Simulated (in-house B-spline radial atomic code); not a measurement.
**Solving the quasi-particle equation for 5d of Rn8+**

Configuration [Xe] 4f14 5d10, start PBE; correlation leaves out the 5 deepest shells. Computed with an all-electron radial atomic-structure program (B-spline basis): all electrons, scalar-relativistic (spin-free one-electron X2C), finite nucleus, each spin shell either full or empty, empty states to l = 9 with an (l + 1/2)⁻⁴ tail; G0W0 by contour deformation at full frequency.

At the mean-field level ε = -146.441 eV the matrix elements are Σx = -51.676 eV, v_xc = -40.971 eV and Σc(ε) = -0.752 eV, and the slope of the correlation self-energy is dΣc/dω = -0.0293. The quasi-particle energy solves E = ε + Σx − v_xc + Σc(E).

(1) What does the linearised equation give?

(2) How does that compare with the full solution and with static screening?

## Answers

(1) Z = 1/(1 − dΣc/dω) = 1/1.0293 = 0.9715. The first-order shift is Σx − v_xc + Σc(ε) = -51.676 − (-40.971) + (-0.752) = -11.457 eV, so E ≈ ε + Z × shift = -146.441 + 0.9715 × (-11.457) = -157.571 eV.

(2) Solving the equation at full frequency dependence gives E = -157.555 eV, where Σc = -0.410 eV and the weight is 0.968; the linearised value is off by 17 meV. Leaving Z out would give -157.898 eV. Static COHSEX puts -3.984 eV in place of Σc and gives -161.130 eV, 3.58 eV deeper.

Run time: the run behind this needed 5.5 s of wall time on one thread of Arm Neoverse N1. The host was shared with other jobs, which can slow a run.
